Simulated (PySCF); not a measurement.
**A series of related compounds**

GIAO PBE0/pcSseg-1 with x2c-TZVPall-2c (s decontracted) on the heavy atoms, X2C, PBE0-D3(BJ)/def2-SVP geometries, gas phase, PySCF. M is the heaviest atom of each compound, L the lightest kind of atom bonded to it; the spin change is spin–orbit less spin-free X2C; one conformer each, equivalent atoms averaged; a dash stands where the basis or a missing run makes a value unusable.

Known, with spin–orbit coupling:
| compound | M | σ(M), ppm | δ(M), ppm (reference) | L | σ(L), ppm | spin change at L, ppm | size of Vzz(M), au |
| --- | --- | --- | --- | --- | --- | --- | --- |
| In(NCMe)Me3 | In | 3390 | 591 (InCl4-) | C | 190.8 | -4.1 | 5.85 |
| In(CNMe)Me3 | In | 3501 | 480 (InCl4-) | C | 23.9 | +4.3 | 5.19 |

Question: Fill in the table for: In(AsH3)Me3; In(NH3)Me3; In(H2O)Me3; In(PH3)Me3; In(H2S)Me3.

Answer: 
```csv
compound,M,"σ(M), ppm","δ(M), ppm (reference)",L,"σ(L), ppm","spin change at L, ppm","size of Vzz(M), au"
In(AsH3)Me3,In,3323,658 (InCl4-),C,189.8,-3.9,5.88
In(NH3)Me3,In,3430,550 (InCl4-),C,192.8,-3.5,5.05
In(H2O)Me3,In,3313,668 (InCl4-),C,189.1,-4.6,5.88
In(PH3)Me3,In,3393,588 (InCl4-),C,191.7,-3.3,5.63
In(H2S)Me3,In,3301,680 (InCl4-),C,188.1,-4.2,5.97
```

Run times: 14 timed runs behind this (inputs of 16 to 19 atoms) took 57 s to 11 min of wall time each (median 2.6 min), on one thread of various AMD EPYC, Arm Neoverse and Intel Xeon processors. The hosts were shared, so the times are rough.
